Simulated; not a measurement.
One change: `CC[N](C)[Ti]([Cl])([Cl])[N](C)CC` becomes `CC[N](C)[Hf]([Cl])([Cl])[N](C)CC`.

PBE0-D4/def2-TZVP geometries, multiplicity 1. Each molecule was computed in one conformer, which needn't be the lowest.

Elements past krypton have def2 core potentials. Scalar relativity is left out up to krypton.

```
                                        property  `CC[N](C)[Ti]([Cl])([Cl])[N](C)CC`
            HOMO–LUMO gap (PBE0/def2-TZVPP) / eV                                5.04
              HOMO energy (PBE0/def2-TZVPP) / eV                               -6.92
size of the dipole moment (B3LYP/def2-TZVPP) / D                                4.45
             LUMO energy (B3LYP/def2-TZVPP) / eV                               -2.14
           HOMO energy (ωB97M-V/def2-TZVPP) / eV                               -9.17
               LUMO energy (PBE/def2-TZVPP) / eV                               -2.82
```

Question: What does the change do to each property? (An estimate is asked.)

Answer: The calculation gave: 
```csv
property,`CC[N](C)[Hf]([Cl])([Cl])[N](C)CC`,shift
HOMO–LUMO gap (PBE0/def2-TZVPP) / eV,6.05,1.01
HOMO energy (PBE0/def2-TZVPP) / eV,-6.70,0.22
size of the dipole moment (B3LYP/def2-TZVPP) / D,3.70,-0.75
LUMO energy (B3LYP/def2-TZVPP) / eV,-0.87,1.27
HOMO energy (ωB97M-V/def2-TZVPP) / eV,-8.95,0.22
LUMO energy (PBE/def2-TZVPP) / eV,-1.53,1.29
```

With PBE0 the HOMO rises by 0.22 eV and the LUMO rises by 1.23 eV, so the gap widens by about 1.01 eV. PBE moves the HOMO by 0.21 eV and ωB97M-V by 0.22 eV. Dipoles are sizes alone; their direction can turn.

B3LYP here is the variant with VWN-RPA as its local correlation; programs differ in this.

Positive LUMOs are unbound, so they and the gaps depend on the basis.

Wall times of runs on species here (27 atoms): PBE0-D4/def2-TZVPP single point (2 runs), 2.5 to 2.6 s each; B97M-V/def2-TZVPP single point (2 runs), 3.4 to 3.7 s each; wB97M-V/def2-TZVPP single point (2 runs), 5 to 5.5 s each; PBE0-D4/def2-TZVP relaxation (2 runs), 44 to 56 s each. They ran on one NVIDIA H100 GPU, with 10 to 11 threads of AMD EPYC 7R13. The hosts were shared, and the program was a development build.
